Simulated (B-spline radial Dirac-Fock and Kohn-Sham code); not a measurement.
Form factor and incoherent scattering function of U¹⁸⁺

System: the U¹⁸⁺ ion, configuration 1s2 2s2 2p6 3s2 3p6 3d10 4s2 4p6 4d10 4f14 5s2 5p6 5d6.

Calculated with a B-spline atomic structure program, using relativistic Hartree-Fock (Dirac-Fock) wave functions, averaged over the configuration. f₀ is the Fourier transform of the spherical electron density, S the Waller-Hartree incoherent function, and s = sin θ/λ. The electron scattering factor follows from the Mott-Bethe formula f_e = 0.023934 Å⁻¹·(Z − f₀)/s².

```
s (Å⁻¹)      f₀       S  f_e (Å)
      0  74.000   0.000        –
   0.05  73.748   0.212  174.740
    0.1  73.002   0.831   45.470
   0.15  71.794   1.807   21.494
    0.2  70.172   3.068   13.060
   0.25  68.202   4.533    9.113
    0.3  65.954   6.124    6.926
   0.35  63.506   7.776    5.567
    0.4  60.932   9.441    4.647
   0.45  58.302  11.092    3.983
    0.5  55.676  12.712    3.478
    0.6  50.626  15.851    2.751
    0.7  46.040  18.853    2.245
    0.8  42.008  21.704    1.870
    0.9  38.506  24.363    1.581
      1  35.452  26.798    1.353
    1.1  32.750  29.002    1.172
    1.2  30.324  30.999    1.025
    1.4  26.108  34.525    0.805
    1.6  22.623  37.651    0.649
    1.8  19.832  40.516    0.533
      2  17.686  43.176    0.445
    2.5  14.344  48.998    0.297
      3  12.289  53.552    0.212
    3.5  10.477  56.918    0.159
      4   8.801  59.437    0.124
      5   6.367  63.042    0.082
      6   5.134  65.548    0.058
```

f₀ starts at the number of electrons, 74, and has fallen to half at s ≈ 0.95 Å⁻¹. The sum of ⟨r²⟩ over the electrons is 13.74 bohr². For an ion f_e diverges as s goes to zero, because of the net charge.
